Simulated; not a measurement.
A geometry optimisation was started from the structure below. C2H9NSi2 (intended: SMILES C[SiH2]/C=N/[SiH3]), positions of C1 and N4 exchanged.

```xyz
14

C     -1.0880     0.2357    -0.3465
Si     1.4639    -0.6853    -0.4782
C     -0.3119    -0.7237     0.0070
N      2.2736     0.8353     0.2409
Si    -2.8108     0.2536     0.0951
H      1.7677     1.7426    -0.1485
H      2.1897     0.8106     1.3468
H      3.3441     0.8553    -0.0489
H      2.1377    -1.8867     0.0357
H      1.5707    -0.6505    -1.9442
H     -0.6807    -1.5631     0.5904
H     -3.4731    -0.9337    -0.4653
H     -2.9415     0.2425     1.5598
H     -3.4413     1.4674    -0.4443
```
Charge 0, spin multiplicity 1.

Method: PBE0/def2-TZVP, restricted as run.

After 28 energy evaluations the energy has fallen by 101.0 kcal/mol and it rearranges, SMILES N[SiH2]/C=C/[SiH3]. Against the start: No longer counted as bonds: N4–H6 (1.11 → 2.73 Å). Newly counted as bonds: C1–H6 (3.23 → 1.09 Å). The end point (C1): minimum.

Final geometry:
```xyz
14

C     -0.8190     0.3610     0.1018
Si     1.7238    -0.7654    -0.4353
C     -0.1329    -0.7329    -0.2476
N      2.4118     0.6960     0.1501
Si    -2.6695     0.4066     0.3097
H     -0.2526     1.2790     0.2695
H      2.4858     0.8828     1.1365
H      3.1595     1.1333    -0.3613
H      2.2111    -1.9943     0.2599
H      2.1113    -0.8691    -1.8687
H     -0.6825    -1.6606    -0.4203
H     -3.2288    -0.9403     0.0191
H     -3.0365     0.8006     1.6981
H     -3.2814     1.4034    -0.6116
```

The intended structure (SMILES C[SiH2]/C=N/[SiH3]) lies 7.55 kcal/mol higher at this level. Bonds are judged by distance (1.2 times the sum of covalent radii, 1.32 for bridging hydrogen, 1.5 where pieces are held stiffly; atoms across a flat four-ring of two O, N, S or halogen bridges, and doubly bridged s-block atoms, are not joined).
